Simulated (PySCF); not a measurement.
BrGe, charge +1, singlet, at a GFN2-xTB geometry (a state made from the parent by changing its charge), with bond 1-2 at 2.2 times its length; HF/pcseg-1 (PySCF).

The PySCF input:
```python
from pyscf import gto, scf

mol = gto.M(
    atom='''
Ge    0.00000000    0.00000000   -3.83868759
Br    0.00000000    0.00000000    1.06445410
''',
    basis='pcseg-1',
    charge=1,
    verbose=4,
)

mf = scf.RHF(mol)
mf.kernel()
mo_i, mo_e, stable_i, stable_e = mf.stability(internal=True, external=True, return_status=True, nroots=6, tol=1e-6)
print('internally stable:', stable_i, ' externally stable:', stable_e)
if not stable_e:
    umf = mf.to_uhf() if not hasattr(mf, 'xc') else mf.to_uks()
    umf.scf_summary = {}
    umf.kernel(umf.make_rdm1(mo_e, umf.mo_occ))
```

Output, abridged:

```
PySCF version 2.14.0

[INPUT] verbose = 4
[INPUT] num. atoms = 2
[INPUT] num. electrons = 66
[INPUT] charge = 1
[INPUT] spin (= nelec alpha-beta = 2S) = 0
[INPUT] symmetry False subgroup None
[INPUT] Mole.unit = angstrom
[INPUT] Symbol           X                Y                Z      unit          X                Y                Z       unit  Magmom
[INPUT]  1 Ge     0.000000000000   0.000000000000  -3.838687590000 AA    0.000000000000   0.000000000000  -7.254068222867 Bohr   0.0
[INPUT]  2 Br     0.000000000000   0.000000000000   1.064454100000 AA    0.000000000000   0.000000000000   2.011526721170 Bohr   0.0

nuclear repulsion = 120.877289236649
number of shells = 6
number of NR pGTOs = 164
number of NR cGTOs = 54
basis = pcseg-1
ecp = {}

******** <class 'pyscf.scf.hf.RHF'> ********
method = RHF
initial guess = minao
damping factor = 0
level_shift factor = 0
DIIS = <class 'pyscf.scf.diis.CDIIS'>
diis_start_cycle = 1
diis_space = 8
diis_damp = 0
SCF conv_tol = 1e-09
SCF conv_tol_grad = None
SCF max_cycles = 50
direct_scf = True
direct_scf_tol = 1e-13
Set gradient conv threshold to 3.16228e-05
Initial guess from minao.
init E= -4644.8601366354
cycle= 1 E= -4646.5190840729  delta_E= -1.66  |g|= 0.38  |ddm|= 1.15
cycle= 2 E= -4640.25101269267  delta_E= 6.27  |g|= 1.75  |ddm|= 4.11
cycle= 3 E= -4646.56872734337  delta_E= -6.32  |g|= 0.219  |ddm|= 3.96
cycle= 4 E= -4641.45299534183  delta_E= 5.12  |g|= 2.28  |ddm|=  3.7
cycle= 5 E= -4641.24646101304  delta_E= 0.207  |g|= 2.21  |ddm|= 0.145
cycle= 6 E= -4641.27877693745  delta_E= -0.0323  |g|= 2.23  |ddm|= 0.0217
cycle= 7 E= -4641.68312133289  delta_E= -0.404  |g|= 2.36  |ddm|= 0.256
cycle= 8 E= -4641.57967583573  delta_E= 0.103  |g|= 2.33  |ddm|= 0.0909
cycle= 9 E= -4646.61117227905  delta_E= -5.03  |g|= 0.184  |ddm|= 3.53
cycle= 10 E= -4646.66768782618  delta_E= -0.0565  |g|= 0.0788  |ddm|= 0.566
cycle= 11 E= -4646.68466060169  delta_E= -0.017  |g|= 0.0573  |ddm|= 0.342
cycle= 12 E= -4646.69293854909  delta_E= -0.00828  |g|= 0.0585  |ddm|= 0.216
cycle= 13 E= -4646.68226123502  delta_E= 0.0107  |g|= 0.115  |ddm|= 0.232
cycle= 14 E= -4646.69740694054  delta_E= -0.0151  |g|= 0.091  |ddm|= 0.56
cycle= 15 E= -4646.69746979468  delta_E= -6.29e-05  |g|= 0.053  |ddm|= 0.255
cycle= 16 E= -4646.70001127702  delta_E= -0.00254  |g|= 0.0255  |ddm|= 0.279
cycle= 17 E= -4646.70084628806  delta_E= -0.000835  |g|= 0.00282  |ddm|= 0.0994
cycle= 18 E= -4646.7008486863  delta_E= -2.4e-06  |g|= 0.00164  |ddm|= 0.00929
cycle= 19 E= -4646.7008526304  delta_E= -3.94e-06  |g|= 0.000111  |ddm|= 0.0065
cycle= 20 E= -4646.70085264567  delta_E= -1.53e-08  |g|= 1.49e-05  |ddm|= 0.000378
cycle= 21 E= -4646.70085264592  delta_E= -2.58e-10  |g|= 2.26e-06  |ddm|= 5.86e-05
Extra cycle  E= -4646.70085264592  delta_E= 4.55e-12  |g|= 4.31e-06  |ddm|= 1.44e-05
converged SCF energy = -4646.70085264592
rhf_internal: lowest eigs of H = [0.03215941 0.03215941 0.05473633 0.05473633 0.73699403 0.74376962]
<class 'pyscf.scf.hf.RHF'> wavefunction is stable in the internal stability analysis
rhf_real2complex: lowest eigs of H = [-0.01928957 -0.01928957 -0.00667393 -0.00667393  0.0163087   0.18589063]
<class 'pyscf.scf.hf.RHF'> wavefunction has an real -> complex instability
rhf_external: lowest eigs of H = [-0.27847017 -0.05789809 -0.05789806 -0.03470092 -0.03470089  0.12248409]
<class 'pyscf.scf.hf.RHF'> wavefunction has an RHF/RKS -> UHF/UKS instability
internally stable: True  externally stable: False

******** <class 'pyscf.scf.uhf.UHF'> ********
method = UHF
initial guess = minao
damping factor = 0
level_shift factor = 0
DIIS = <class 'pyscf.scf.diis.CDIIS'>
diis_start_cycle = 1
diis_space = 8
diis_damp = 0
SCF conv_tol = 1e-09
SCF conv_tol_grad = None
SCF max_cycles = 50
direct_scf = True
direct_scf_tol = 1e-13
number electrons alpha = 33  beta = 33
Set gradient conv threshold to 3.16228e-05
init E= -4646.68390711232
cycle= 1 E= -4646.80741927355  delta_E= -0.124  |g|= 0.137  |ddm|= 0.683
cycle= 2 E= -4646.83432740631  delta_E= -0.0269  |g|= 0.0401  |ddm|= 0.349
cycle= 3 E= -4646.83680421661  delta_E= -0.00248  |g|= 0.0124  |ddm|= 0.085
cycle= 4 E= -4646.83715062111  delta_E= -0.000346  |g|= 0.00204  |ddm|= 0.0457
cycle= 5 E= -4646.83715911701  delta_E= -8.5e-06  |g|= 0.000719  |ddm|= 0.00796
cycle= 6 E= -4646.83716046772  delta_E= -1.35e-06  |g|= 0.000218  |ddm|= 0.00353
cycle= 7 E= -4646.83716059924  delta_E= -1.32e-07  |g|= 7.84e-05  |ddm|= 0.000747
cycle= 8 E= -4646.83716061729  delta_E= -1.81e-08  |g|= 1.18e-05  |ddm|= 0.000364
cycle= 9 E= -4646.8371606176  delta_E= -3.11e-10  |g|= 2.21e-06  |ddm|= 6.66e-05
Extra cycle  E= -4646.83716061761  delta_E= -1.46e-11  |g|= 9.85e-07  |ddm|= 8.29e-06
converged SCF energy = -4646.83716061761  <S^2> = 1.0125713  2S+1 = 2.2472839
```
